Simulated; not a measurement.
Species: Cm LXII. Configuration: [Ar] 3d10 4s2 4p5.

All-electron calculation, scalar-relativistic Kohn-Sham, LB94 model potential, spin-polarised, spherical densities, finite nucleus; open shells are filled with parallel spins first (spin-orbit coupling, left out, can overturn this in heavy ions); Fermi nuclear charge, rms radius 5.8153 fm. Program: a radial shooting solver on a logarithmic mesh with Libxc functionals.

Energy parts (hartree):
| part | energy |
|---|---|
| kinetic | 34267.5742 |
| electron-nucleus | -66730.1576 |
| Hartree | 4719.5413 |
(The LB94 potential has no energy functional, so no total or exchange-correlation energy is given.)

Orbitals (lengths in bohr, moments of r in powers of bohr; r(90%) holds 90 % of the orbital's charge):
orbital  occ.  eigenvalue (hartree)  r(90%)      <r>
1s up       1             -4879.100  0.0238  0.01279
1s down     1             -4879.094  0.0238  0.01279
2s up       1             -1037.120  0.0838  0.05356
2s down     1             -1037.084  0.0838  0.05356
2p up       3             -873.3904  0.0826  0.05047
2p down     3             -873.3410  0.0826  0.05048
3s up       1             -360.2137   0.200   0.1367
3s down     1             -360.1868   0.200   0.1367
3p up       3             -314.7520   0.210   0.1410
3p down     3             -314.7317   0.210   0.1410
3d up       5             -279.1211   0.197   0.1279
3d down     5             -279.1028   0.197   0.1279
4s up       1             -173.7649   0.385   0.2721
4s down     1             -173.6998   0.385   0.2720
4p up       3             -156.9120   0.408   0.2860
4p down     2             -156.8261   0.408   0.2858
4d up       0             -142.8173   0.410   0.2823
4d down     0             -142.7488   0.410   0.2821
5s up       0             -102.6045   0.634   0.4569
5s down     0             -102.5272   0.634   0.4571

The highest occupied level is 4p down at -4267.5 eV. For comparison, the ionisation energy in NIST's Atomic Spectra Database is 4156 eV (theoretical). In exact Kohn-Sham theory the highest level is minus the ionisation energy, but local and semilocal functionals leave it too shallow, through self-interaction and a potential that decays too fast; potentials with the right tail come closer. Summed over all electrons, <r^2> = 1.027 bohr^2, which gives a Langevin (diamagnetic) susceptibility term of -0.813 x 10^-6 cm^3/mol. The electron density at the nucleus is 9.673e+06 e/bohr^3 (large components only). The spin density at the nucleus is -77.5 e/bohr^3 (1s -56.3, 2s 62.0, 3s 64.3, 4s -147.5).

Timing: the run behind this took 0.16 s (wall time) on one thread (processor not recorded).
